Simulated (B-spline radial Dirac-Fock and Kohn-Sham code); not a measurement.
Model: Dirac-Fock densities. Program: a radial atomic solver.

**Question.** This computed X-ray form factor belongs to an atom or ion in its tabulated ground configuration. Which?

| sin θ/λ (Å⁻¹) | f₀ |
| --- | --- |
| 0.05 | 101.168 |
| 0.15 | 95.242 |
| 0.3 | 81.468 |
| 0.35 | 76.867 |
| 0.4 | 72.534 |
| 0.5 | 64.857 |
| 1.4 | 32.422 |
| 2 | 22.693 |
| 2.5 | 17.409 |

**Answer.** Sg⁴⁺, with 102 electrons in [Rn] 5f14 6d2. f₀ tends to the number of electrons as s goes to zero, which the first rows give only roughly, and the rate of fall reflects the nuclear charge, 106.

**Question.** This computed X-ray form factor belongs to an atom or ion in its tabulated ground configuration. Which?

```
sin θ/λ (Å⁻¹)      f₀
         0.05  20.131
         0.25  13.728
         0.35  11.243
          0.4  10.225
          0.6   7.682
          1.2   4.570
          1.6   3.022
            2   2.090
            3   1.279
```

**Answer.** Sc, with 21 electrons in [Ar] 3d1 4s2. f₀ tends to the number of electrons as s goes to zero, which the first rows give only roughly, and the rate of fall reflects the nuclear charge, 21.

**Question.** This computed X-ray form factor belongs to an atom or ion in its tabulated ground configuration. Which?

```
sin θ/λ (Å⁻¹)      f₀
         0.15  72.884
         0.45  51.039
            1  29.687
          1.1  27.110
          1.4  21.109
          1.6  18.423
          1.8  16.523
            2  15.130
          3.5   8.285
```

**Answer.** Tl, with 81 electrons in [Xe] 4f14 5d10 6s2 6p1. f₀ tends to the number of electrons as s goes to zero, which the first rows give only roughly, and the rate of fall reflects the nuclear charge, 81.

**Question.** This computed X-ray form factor belongs to an atom or ion in its tabulated ground configuration. Which?

```tsv
sin θ/λ (Å⁻¹)	f₀
0.05	80.701
0.25	65.541
0.35	58.162
0.6	44.058
0.8	36.318
1.4	21.543
2.5	12.724
3.5	8.493
6	4.440
```

**Answer.** Pb, with 82 electrons in [Xe] 4f14 5d10 6s2 6p2. f₀ tends to the number of electrons as s goes to zero, which the first rows give only roughly, and the rate of fall reflects the nuclear charge, 82.
